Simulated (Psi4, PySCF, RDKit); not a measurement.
Relaxed torsion scan: SMILES C#C/C=C\CC (C6H8), singlet. Scanned: dihedral C3–C4–C5–C6; all other coordinates were relaxed at GFN2-xTB. Points at φ and −φ are mirror images. Heavy atoms are numbered in the order of the SMILES C#C/C=C\CC, hydrogens after them in the order of the atoms that carry them; the mirror image has the same energies with the sign of each dihedral reversed.

- RHF/LANL2DZ = restricted Hartree-Fock/LANL2DZ // GFN2-xTB (PySCF)
- RKS-B3LYP/6-31G* = restricted B3LYP/6-31G*, spherical d, density fitting // GFN2-xTB in PySCF 2.14.0
- UFF // GFN2-xTB (RDKit)
- PBE-D3(BJ)/def2-TZVP // GFN2-xTB (Psi4)

Energies relative to the lowest point of each profile, in mEh; the last columns give the difference from PBE-D3(BJ):

```json
[
 {"φ / °": "-165", "RHF/LANL2DZ": "1.1", "RKS-B3LYP/6-31G*": "1.7", "UFF": "1.1", "PBE-D3(BJ)/def2-TZVP": "1.6", "RHF/LANL2DZ − PBE-D3(BJ)/def2-TZVP": "-0.5", "RKS-B3LYP/6-31G* − PBE-D3(BJ)/def2-TZVP": "0.2", "UFF − PBE-D3(BJ)/def2-TZVP": "-0.5"},
 {"φ / °": "-150", "RHF/LANL2DZ": "0.6", "RKS-B3LYP/6-31G*": "0.9", "UFF": "2.6", "PBE-D3(BJ)/def2-TZVP": "0.9", "RHF/LANL2DZ − PBE-D3(BJ)/def2-TZVP": "-0.3", "RKS-B3LYP/6-31G* − PBE-D3(BJ)/def2-TZVP": "0.1", "UFF − PBE-D3(BJ)/def2-TZVP": "1.8"},
 {"φ / °": "-135", "RHF/LANL2DZ": "0.1", "RKS-B3LYP/6-31G*": "0.2", "UFF": "3.2", "PBE-D3(BJ)/def2-TZVP": "0.3", "RHF/LANL2DZ − PBE-D3(BJ)/def2-TZVP": "-0.1", "RKS-B3LYP/6-31G* − PBE-D3(BJ)/def2-TZVP": "0.0", "UFF − PBE-D3(BJ)/def2-TZVP": "3.0"},
 {"φ / °": "-120", "RHF/LANL2DZ": "0.0", "RKS-B3LYP/6-31G*": "0.0", "UFF": "3.1", "PBE-D3(BJ)/def2-TZVP": "0.0", "RHF/LANL2DZ − PBE-D3(BJ)/def2-TZVP": "0.0", "RKS-B3LYP/6-31G* − PBE-D3(BJ)/def2-TZVP": "0.0", "UFF − PBE-D3(BJ)/def2-TZVP": "3.1"},
 {"φ / °": "-105", "RHF/LANL2DZ": "0.4", "RKS-B3LYP/6-31G*": "0.3", "UFF": "2.6", "PBE-D3(BJ)/def2-TZVP": "0.2", "RHF/LANL2DZ − PBE-D3(BJ)/def2-TZVP": "0.2", "RKS-B3LYP/6-31G* − PBE-D3(BJ)/def2-TZVP": "0.1", "UFF − PBE-D3(BJ)/def2-TZVP": "2.4"},
 {"φ / °": "-90", "RHF/LANL2DZ": "1.2", "RKS-B3LYP/6-31G*": "1.1", "UFF": "1.6", "PBE-D3(BJ)/def2-TZVP": "0.8", "RHF/LANL2DZ − PBE-D3(BJ)/def2-TZVP": "0.4", "RKS-B3LYP/6-31G* − PBE-D3(BJ)/def2-TZVP": "0.3", "UFF − PBE-D3(BJ)/def2-TZVP": "0.9"},
 {"φ / °": "-75", "RHF/LANL2DZ": "2.6", "RKS-B3LYP/6-31G*": "2.1", "UFF": "0.9", "PBE-D3(BJ)/def2-TZVP": "1.7", "RHF/LANL2DZ − PBE-D3(BJ)/def2-TZVP": "0.9", "RKS-B3LYP/6-31G* − PBE-D3(BJ)/def2-TZVP": "0.5", "UFF − PBE-D3(BJ)/def2-TZVP": "-0.8"},
 {"φ / °": "-60", "RHF/LANL2DZ": "4.6", "RKS-B3LYP/6-31G*": "3.6", "UFF": "3.2", "PBE-D3(BJ)/def2-TZVP": "3.0", "RHF/LANL2DZ − PBE-D3(BJ)/def2-TZVP": "1.6", "RKS-B3LYP/6-31G* − PBE-D3(BJ)/def2-TZVP": "0.6", "UFF − PBE-D3(BJ)/def2-TZVP": "0.2"},
 {"φ / °": "-45", "RHF/LANL2DZ": "6.5", "RKS-B3LYP/6-31G*": "5.0", "UFF": "9.3", "PBE-D3(BJ)/def2-TZVP": "4.2", "RHF/LANL2DZ − PBE-D3(BJ)/def2-TZVP": "2.2", "RKS-B3LYP/6-31G* − PBE-D3(BJ)/def2-TZVP": "0.8", "UFF − PBE-D3(BJ)/def2-TZVP": "5.0"},
 {"φ / °": "-30", "RHF/LANL2DZ": "7.1", "RKS-B3LYP/6-31G*": "5.5", "UFF": "13.8", "PBE-D3(BJ)/def2-TZVP": "4.6", "RHF/LANL2DZ − PBE-D3(BJ)/def2-TZVP": "2.5", "RKS-B3LYP/6-31G* − PBE-D3(BJ)/def2-TZVP": "0.9", "UFF − PBE-D3(BJ)/def2-TZVP": "9.2"},
 {"φ / °": "-15", "RHF/LANL2DZ": "7.0", "RKS-B3LYP/6-31G*": "5.3", "UFF": "16.0", "PBE-D3(BJ)/def2-TZVP": "4.4", "RHF/LANL2DZ − PBE-D3(BJ)/def2-TZVP": "2.6", "RKS-B3LYP/6-31G* − PBE-D3(BJ)/def2-TZVP": "0.9", "UFF − PBE-D3(BJ)/def2-TZVP": "11.6"},
 {"φ / °": "0", "RHF/LANL2DZ": "6.9", "RKS-B3LYP/6-31G*": "5.2", "UFF": "16.6", "PBE-D3(BJ)/def2-TZVP": "4.2", "RHF/LANL2DZ − PBE-D3(BJ)/def2-TZVP": "2.7", "RKS-B3LYP/6-31G* − PBE-D3(BJ)/def2-TZVP": "1.0", "UFF − PBE-D3(BJ)/def2-TZVP": "12.3"},
 {"φ / °": "15", "RHF/LANL2DZ": "7.0", "RKS-B3LYP/6-31G*": "5.3", "UFF": "16.0", "PBE-D3(BJ)/def2-TZVP": "4.4", "RHF/LANL2DZ − PBE-D3(BJ)/def2-TZVP": "2.6", "RKS-B3LYP/6-31G* − PBE-D3(BJ)/def2-TZVP": "0.9", "UFF − PBE-D3(BJ)/def2-TZVP": "11.6"},
 {"φ / °": "30", "RHF/LANL2DZ": "7.1", "RKS-B3LYP/6-31G*": "5.5", "UFF": "13.8", "PBE-D3(BJ)/def2-TZVP": "4.6", "RHF/LANL2DZ − PBE-D3(BJ)/def2-TZVP": "2.5", "RKS-B3LYP/6-31G* − PBE-D3(BJ)/def2-TZVP": "0.9", "UFF − PBE-D3(BJ)/def2-TZVP": "9.2"},
 {"φ / °": "45", "RHF/LANL2DZ": "6.5", "RKS-B3LYP/6-31G*": "5.0", "UFF": "9.3", "PBE-D3(BJ)/def2-TZVP": "4.2", "RHF/LANL2DZ − PBE-D3(BJ)/def2-TZVP": "2.2", "RKS-B3LYP/6-31G* − PBE-D3(BJ)/def2-TZVP": "0.8", "UFF − PBE-D3(BJ)/def2-TZVP": "5.0"},
 {"φ / °": "60", "RHF/LANL2DZ": "4.6", "RKS-B3LYP/6-31G*": "3.6", "UFF": "3.2", "PBE-D3(BJ)/def2-TZVP": "3.0", "RHF/LANL2DZ − PBE-D3(BJ)/def2-TZVP": "1.6", "RKS-B3LYP/6-31G* − PBE-D3(BJ)/def2-TZVP": "0.6", "UFF − PBE-D3(BJ)/def2-TZVP": "0.2"},
 {"φ / °": "75", "RHF/LANL2DZ": "2.6", "RKS-B3LYP/6-31G*": "2.1", "UFF": "0.9", "PBE-D3(BJ)/def2-TZVP": "1.7", "RHF/LANL2DZ − PBE-D3(BJ)/def2-TZVP": "0.9", "RKS-B3LYP/6-31G* − PBE-D3(BJ)/def2-TZVP": "0.5", "UFF − PBE-D3(BJ)/def2-TZVP": "-0.8"},
 {"φ / °": "90", "RHF/LANL2DZ": "1.2", "RKS-B3LYP/6-31G*": "1.1", "UFF": "1.6", "PBE-D3(BJ)/def2-TZVP": "0.8", "RHF/LANL2DZ − PBE-D3(BJ)/def2-TZVP": "0.4", "RKS-B3LYP/6-31G* − PBE-D3(BJ)/def2-TZVP": "0.3", "UFF − PBE-D3(BJ)/def2-TZVP": "0.9"},
 {"φ / °": "105", "RHF/LANL2DZ": "0.4", "RKS-B3LYP/6-31G*": "0.3", "UFF": "2.6", "PBE-D3(BJ)/def2-TZVP": "0.2", "RHF/LANL2DZ − PBE-D3(BJ)/def2-TZVP": "0.2", "RKS-B3LYP/6-31G* − PBE-D3(BJ)/def2-TZVP": "0.1", "UFF − PBE-D3(BJ)/def2-TZVP": "2.4"},
 {"φ / °": "120", "RHF/LANL2DZ": "0.0", "RKS-B3LYP/6-31G*": "0.0", "UFF": "3.1", "PBE-D3(BJ)/def2-TZVP": "0.0", "RHF/LANL2DZ − PBE-D3(BJ)/def2-TZVP": "0.0", "RKS-B3LYP/6-31G* − PBE-D3(BJ)/def2-TZVP": "0.0", "UFF − PBE-D3(BJ)/def2-TZVP": "3.1"},
 {"φ / °": "135", "RHF/LANL2DZ": "0.1", "RKS-B3LYP/6-31G*": "0.2", "UFF": "3.2", "PBE-D3(BJ)/def2-TZVP": "0.3", "RHF/LANL2DZ − PBE-D3(BJ)/def2-TZVP": "-0.1", "RKS-B3LYP/6-31G* − PBE-D3(BJ)/def2-TZVP": "0.0", "UFF − PBE-D3(BJ)/def2-TZVP": "3.0"},
 {"φ / °": "150", "RHF/LANL2DZ": "0.6", "RKS-B3LYP/6-31G*": "0.9", "UFF": "2.6", "PBE-D3(BJ)/def2-TZVP": "0.9", "RHF/LANL2DZ − PBE-D3(BJ)/def2-TZVP": "-0.3", "RKS-B3LYP/6-31G* − PBE-D3(BJ)/def2-TZVP": "0.1", "UFF − PBE-D3(BJ)/def2-TZVP": "1.8"},
 {"φ / °": "165", "RHF/LANL2DZ": "1.1", "RKS-B3LYP/6-31G*": "1.7", "UFF": "1.1", "PBE-D3(BJ)/def2-TZVP": "1.6", "RHF/LANL2DZ − PBE-D3(BJ)/def2-TZVP": "-0.5", "RKS-B3LYP/6-31G* − PBE-D3(BJ)/def2-TZVP": "0.2", "UFF − PBE-D3(BJ)/def2-TZVP": "-0.5"},
 {"φ / °": "180", "RHF/LANL2DZ": "1.3", "RKS-B3LYP/6-31G*": "2.1", "UFF": "0.0", "PBE-D3(BJ)/def2-TZVP": "1.9", "RHF/LANL2DZ − PBE-D3(BJ)/def2-TZVP": "-0.6", "RKS-B3LYP/6-31G* − PBE-D3(BJ)/def2-TZVP": "0.2", "UFF − PBE-D3(BJ)/def2-TZVP": "-1.9"}
]
```

RHF/LANL2DZ is furthest from PBE-D3(BJ)/def2-TZVP at 0 (2.7 mEh, above); its mean absolute difference over the points is 1.1 mEh.

RKS-B3LYP/6-31G* is furthest from PBE-D3(BJ)/def2-TZVP at 0 (1.0 mEh, above); its mean absolute difference over the points is 0.4 mEh.

UFF is furthest from PBE-D3(BJ)/def2-TZVP at 0 (12.3 mEh, above); its mean absolute difference over the points is 3.8 mEh.
